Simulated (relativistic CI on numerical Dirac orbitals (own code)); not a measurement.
Line list: Electric-dipole lines, Ra⁷⁶⁺

These numbers are calculated, not measured: Dirac-Coulomb-Breit CI, orbitals from a KLI potential per configuration, model QED, unscaled Slater integrals (own radial code, finite nucleus).

Configuration list (outside the closed core [Ne]): 3s2, 3s 3p, 3p2, 3s 3d, 3d2, 3p 3d, 3p 4s, 3d 4s, 3s 4s, 3s 4p, 3s 4d, 3s 4f, 3s 5s, 3s 5p, 4s2, 3s 5d. Levels of other configurations are missing.

```tsv
λ vac (nm)	Lower	Upper	A (s⁻¹)	gf	Branching (%)
0.19430	3s 3p 3P°_2 [5]	3s 5d 3D_3 [66]	1.34e+14	5.32e-01	72.5
0.23551	3s 3p 3P°_1 [3]	3s 4d 3D_2 [45]	1.82e+14	7.58e-01	78.0
0.27497	3s 3p 3P°_2 [5]	3s 4d 3D_3 [46]	2.54e+14	2.01e+00	99.8
0.27771	3s 3p 1P°_1 [6]	3s 4d 1D_2 [47]	2.26e+14	1.31e+00	89.4
0.28603	3p2 1D_2 [7]	3s 4f 3F°_3 [49]	1.18e+14	1.01e+00	21.8
0.28852	3s 3d 3D_1 [9]	3s 4f 3F°_2 [48]	4.52e+14	2.82e+00	83.7
0.28976	3s 3d 3D_2 [10]	3s 4f 3F°_3 [49]	3.79e+14	3.34e+00	70.1
0.29899	3s 3d 3D_3 [11]	3s 4f 3F°_4 [50]	5.17e+14	6.23e+00	99.6
0.29995	3s 3d 1D_2 [13]	3s 4f 1F°_3 [51]	4.88e+14	4.60e+00	94.1
0.31880	3s 3p 3P°_2 [5]	3s 4s 3S_1 [36]	1.05e+14	4.80e-01	63.8
1.1053	3s 3p 3P°_1 [3]	3s 3d 3D_2 [10]	1.50e+13	1.37e+00	99.9
1.1174	3p2 3P_0 [4]	3p 3d 3D°_1 [14]	9.91e+12	5.57e-01	98.9
1.1189	3p 3d 3F°_3 [16]	3d2 1G_4 [31]	6.58e+12	1.11e+00	91.3
1.1209	3p2 1D_2 [7]	3p 3d 3D°_2 [19]	7.66e+12	7.21e-01	45.5
1.1264	3s 3p 3P°_2 [5]	3p2 3P_2 [17]	9.70e+12	9.22e-01	50.7
1.1327	3s 3d 3D_3 [11]	3p 3d 3D°_3 [25]	5.36e+12	7.21e-01	52.9
1.1397	3s2 1S_0 [1]	3s 3p 1P°_1 [6]	1.32e+13	7.70e-01	99.9
1.1668	3s 3d 3D_2 [10]	3p 3d 3F°_3 [20]	1.49e+13	2.12e+00	94.0
1.1720	3s 3d 3D_3 [11]	3p 3d 3F°_4 [23]	8.91e+12	1.65e+00	99.9
1.1765	3s 3p 1P°_1 [6]	3p2 3P_2 [17]	9.43e+12	9.78e-01	49.3
```

Terms are leading LS components. Brackets give the number of a level in order of energy, since labels repeat. The list gives strong lines, with weight on those to low levels, without lines whose two gauges differ by over a factor of 2.5. Levels whose partners in the same complex of configurations lie outside the list can be far off, and so can their lines. Rates are taken at the computed energies, electric ones in the length gauge.

At this charge energies of transitions that change n are usually good to better than 1 %, and those within a shell (Δn = 0) to a few per cent.

LS names give the leading component of a level, which can be under half, so a name can repeat, a term be missing and a line seem to break the LS rules.

The calculation behind this took 0.44 s on one thread (processor not recorded).
